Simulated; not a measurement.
Neutral actinium inside a hard spherical wall (all orbitals vanish at R), configuration held at [Rn] 6d1 7s2 and not refilled when levels cross. Calculated with a radial shooting solver on a logarithmic mesh with Libxc functionals: scalar-relativistic Kohn-Sham, LDA (Slater exchange, Perdew-Wang correlation), spin-polarised, spherical densities, point nucleus; open shells are filled with parallel spins first (spin-orbit coupling, left out, can overturn this in heavy ions). Eigenvalues in eV for spin up, with the zero of energy where the potential of the charges vanishes at infinity; a dash marks a level that is unbound or too diffuse for the functional's potential to be trusted. A positive occupied level is held by the wall or, in an anion where self-interaction has pushed it up, behind a barrier. The pressure on the wall is -dE/dV.

R (bohr)  E (hartree)  kinetic (hartree)    e(6s)    e(6p)   e(7s)   e(6d)  e(7p, empty)  e(7d, empty)  pressure (GPa)
free      -25690.8158          29843.221  -40.875  -20.353  -4.225  -2.531        -1.319             -               0
20        -25690.8158          29843.221  -40.875  -20.353  -4.225  -2.531        -1.319         0.637        < 0.0001
12        -25690.8152          29843.226  -40.830  -20.310  -4.193  -2.494        -1.203         1.852         0.00820
8         -25690.7908          29843.395  -40.007  -19.527  -3.475  -1.783         0.266         6.268           0.869
5         -25690.3439          29845.418  -35.454  -15.349   3.633   3.246        11.839        26.897            47.6
4         -25689.2994          29849.808  -30.204  -10.286  16.236  10.640        29.748        52.490             283
3         -25684.5427          29867.984  -16.086    5.874  60.378  34.836        85.341        122.77            2580
2         -25651.9826          29977.031   50.478   90.837  266.06  150.70        320.58        389.78           48700
1.5       -25562.3588          30247.688   220.18   294.60  674.06  389.80        764.04        859.37          358000

Timing: 9 timed runs behind this took 0.49 to 0.55 s of wall time each (median 0.51 s), on one thread (processor not recorded).
